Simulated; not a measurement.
`C[O][In]([CH3])[SH]` + H₂S → `[CH3][In]([SH])[SH]` + CH₃OH  (ligand exchange at the In–O bond)

Gas-phase electronic energies from the program, PBE0-D4/def2-TZVP geometries. CBS: MP2 limit from def2 TZ/QZ plus the TZ coupled-cluster correction, frozen cores. This one scheme is used for every species. DFT in def2-TZVPP. B3LYP here is the variant with VWN-RPA as its local correlation; programs differ in this. HSE06 is defined as in plane-wave codes. Elements past krypton have def2 core potentials. For In outer-core shells are correlated without core-valence functions, which leaves a few kJ/mol of doubt a bond. One conformer a species, not always the lowest.

`C[O][In]([CH3])[SH]`:

Cartesian coordinates in Å:
```
C 0.453 -1.789 0.957
O 1.190 -0.825 0.261
In 0.379 0.806 -0.541
C -1.713 1.189 -0.357
S 2.127 2.015 -1.596
H -0.616 -1.546 1.062
H 0.856 -1.919 1.970
H 0.514 -2.761 0.450
H -1.936 2.212 -0.654
H -2.021 1.031 0.676
H -2.263 0.499 -0.999
H 3.029 1.087 -1.229
```

H₂S:

Cartesian coordinates in Å:
```
S 0.266 0.133 0.543
H 0.237 0.743 -0.651
H -0.504 -0.875 0.107
```

`[CH3][In]([SH])[SH]`:

```xyz
9

C     0.070   -0.988   -1.351
In   -0.194    0.350    0.295
S    -2.041    1.851    0.468
S     1.303    0.515    2.153
H    -0.754   -0.882   -2.055
H     0.106   -2.014   -0.984
H     1.011   -0.762   -1.854
H    -1.635    2.360    1.643
H     2.134   -0.431    1.686
```

CH₃OH:

```xyz
6

C    -0.052    0.186   -0.299
O     0.320   -0.036    1.042
H     0.122    1.242   -0.508
H    -1.113   -0.026   -0.480
H     0.549   -0.404   -1.003
H     0.173   -0.961    1.249
```

```tsv
level	ΔE (eV)
B3LYP-D4	-0.68
r2SCANh-D4	-0.72
HSE06-D4	-0.78
ωB97M-V	-0.70
B2PLYP	-0.67
r2SCANh	-0.72
HSE06	-0.78
SCS-MP2/def2-QZVPP	-0.67
```

Q: What does CCSD(T)/CBS give? (An estimate is asked.)

A: The calculation gave: -0.67 eV. The listed levels differ from it by -0.01, -0.05, -0.11, -0.03, 0.00, -0.05, -0.11, 0.00 eV.

Largest T1 diagnostic among the species: 0.015.

From PBE to PBE0 (25 % exact exchange), in def2-TZVPP and without D4, ΔE moves by −0.08 eV. In def2-TZVPP, CCSD(T) changes the Hartree–Fock value by +0.12 eV (the triples alone add +0.02 eV) and MP2 changes it by +0.08 eV.

CCSD(T)/CBS has its own doubt, a few kJ/mol and more with outer-core shells, so smaller differences from it don't rank the levels.

Wall-clock times of runs on species here (3 to 12 atoms): B3LYP-D4/def2-TZVPP single point (4 runs), 0.25 to 6.5 s each on 2 to 4 threads, plus one NVIDIA H100 GPU for one of the runs; wB97M-V/def2-TZVPP single point (4 runs), 0.7 to 14 s each on 2 to 4 threads, plus one NVIDIA H100 GPU for one of the runs; MP2/def2-QZVPP single point (2 runs), 5.5 to 20 s each on 2 to 4 threads, plus one NVIDIA H100 GPU for one of the runs; PBE0-D4/def2-TZVP vibrational analysis (4 runs), 2.9 s to 2.8 min each on 2 to 4 threads, plus one NVIDIA H100 GPU for one of the runs. They ran on AMD EPYC 7R13 or Intel Xeon Platinum 8375C (where recorded). Some hosts and some GPUs were shared, so the times are rough. The program was a development build.
